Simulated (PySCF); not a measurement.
Cost against size for one kind of job: GIAO PBE0/pcSseg-1 NMR shielding, non-relativistic, gas phase in PySCF 2.14.0, density-fitted response routines; work: shieldings, ring-centre shieldings, charges and field gradients. Hardware: Arm Neoverse V2, one thread, on a shared host. Other jobs ran on the host; a repeat could differ by tens of per cent or more.

```csv
species (SMILES),atoms,electrons,basis functions,SCF cycles,wall time
C1=C[Se]C=C[Se]1,10,96,170,11,20 s
C[C@@H]1CCN([SiH3])C1,20,64,191,12,?
CS[SiH2]C1=C[SiH2][C@H]1F,17,86,202,14,36 s
S[C@@H]1CCCNCC1,21,72,208,12,?
C[C@@H]1CCCC[C@H]1C,24,64,216,12,38 s
Cc1pcc(C(C)C)s1,20,84,222,14,43 s
Br[Si@H]1O[SiH2][SiH2]O[SiH2][SiH2]1,17,130,240,12,64 s
```

Problem. Estimate the withheld figures.

Solution. `C[C@@H]1CCN([SiH3])C1`: 29 s; `S[C@@H]1CCCNCC1`: 43 s.

Problem. Which species took longest, and how many times the shortest run?

Solution. `Br[Si@H]1O[SiH2][SiH2]O[SiH2][SiH2]1`, at 64 s: about 3.2 times the shortest (20 s).
